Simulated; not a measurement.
Relaxed structures of CH4BNS, closed shell (PBE0-D4/def2-TZVP; forces vanish, vibrations not checked; lower isomers may exist, and structures with a doubtful reference or unclear bonds are left out; Å). Program: an electronic-structure code. Basis: def2-TZVPP. Cores are frozen in the correlated methods.

Problem. Rank them by CCSD(T) energy, lowest first, and give each one's height above the lowest. Links in brackets join atoms within 1.22 times the sum of their covalent radii (1.1 for two metals). (Judge from chemistry; the value comes from the calculation.)
A.
CH₄BNS ([BH2][C][S][NH2])
```
8
angstrom
B -0.0269 1.4452 -1.2428
C 0.0782 0.7039 -0.0289
N -0.2289 -1.6162 1.2985
S 0.1675 0.0470 1.3733
H -1.0877 1.8942 -1.5691
H 0.9479 1.6025 -1.9199
H -0.3395 -1.9083 0.3330
H 0.4892 -2.1684 1.7558
```
B.
CH₄BNS ([NH2][C]1[BH2][S]1)
```
8
angstrom
B 0.0660 1.1811 -0.5641
C -0.0741 -0.2696 -0.0925
N 0.0424 -1.0957 0.9139
S -0.5348 -0.4976 -1.6694
H -0.8319 1.9418 -0.3449
H 1.1524 1.5785 -0.8717
H -0.1633 -2.0787 0.8150
H 0.3433 -0.7598 1.8137
```
C.
CH₄BNS ([NH2][C][BH][SH])
```
8
angstrom
B -0.6245 0.1180 -0.7880
C -0.2257 -0.5491 0.3886
N 0.1917 -1.0655 1.4689
S -0.5194 -0.6044 -2.4658
H -1.0660 1.2165 -0.6128
H -1.0605 0.4429 -3.1023
H -0.3980 -1.6367 2.0704
H 1.1452 -0.9474 1.8066
```

Solution. The calculation gives: B (0.0 kJ/mol), C (71.7 kJ/mol), A (188.4 kJ/mol). Heights count from the lowest.

T1 diagnostic: at most 0.023.

For scale, one of the runs: CCSD(T)/def2-TZVPP, 191 basis functions, launched by `dft run in.yaml --threads 2 --pin off --events-out ev --progress --plain --max-ram 4352MiB`. Hardware: 2 CPU threads of an Arm Neoverse V2, shared host. Wall time 46 s; peak host memory 2.1 GiB.
